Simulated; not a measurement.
The cerium ion Ce+, 57 electrons, occupied as [Xe] 4f1.25 5d1.75 (fractional occupations, a model configuration). Calculated with a radial shooting solver on a logarithmic mesh with Libxc functionals: scalar-relativistic Kohn-Sham, BLYP, spin-polarised, spherical densities, point nucleus; open shells are filled with parallel spins first (spin-orbit coupling, left out, can overturn this in heavy ions).

Radial electron density D(r) = 4 pi r^2 rho(r):

```
   r/bohr * D(r) (the largest magnitude, 100, reaches the edge; | marks zero)
0.0008681 |*
 0.001011 | *
 0.001167 | *
 0.001359 |  *
 0.001582 |  *
 0.001827 |   *
 0.002127 |    *
 0.002476 |      *
 0.002859 |       *
 0.003329 |         *
 0.003875 |            *
 0.004475 |              *
  0.00521 |                  *
 0.006017 |                     *
 0.007004 |                         *
 0.008154 |                             *
 0.009417 |                                *
  0.01096 |                                    *
  0.01276 |                                       *
  0.01474 |                                        *
  0.01716 |                                         *
  0.01998 |                                        *
  0.02307 |                                       *
  0.02686 |                                     *
  0.03127 |                                    *
  0.03611 |                                    *
  0.04204 |                                      *
  0.04894 |                                           *
  0.05652 |                                                *
  0.06579 |                                                    *
   0.0766 |                                                      *
  0.08846 |                                                    *
    0.103 |                                               *
   0.1189 |                                          *
   0.1385 |                                       *
   0.1612 |                                         *
   0.1861 |                                            *
   0.2167 |                                              *
   0.2523 |                                           *
   0.2914 |                                  *
   0.3392 |                        *
   0.3949 |                 *
    0.456 |                *
   0.5309 |                  *
    0.618 |                   *
   0.7138 |                 *
   0.8309 |            *
   0.9673 |        *
    1.117 |     *
    1.301 |    *
    1.514 |   *
    1.749 |   *
    2.036 |  *
    2.351 | *
    2.737 |*
    3.186 |*
     3.68 *
    4.284 *
    4.987 *
    5.759 *
    6.705 *
    7.805 *
    9.014 *
    10.49 *
```

D(r) has 4 maxima, at r = 0.0172, 0.0760, 0.213, 0.594 bohr, and minima at 0.0331, 0.141, 0.435 bohr, inside which lie 1.96, 11.15, 29.00 electrons.

The run behind this needed 0.26 s of wall time on one thread of Arm Neoverse V2. The host was shared, so the time is rough.
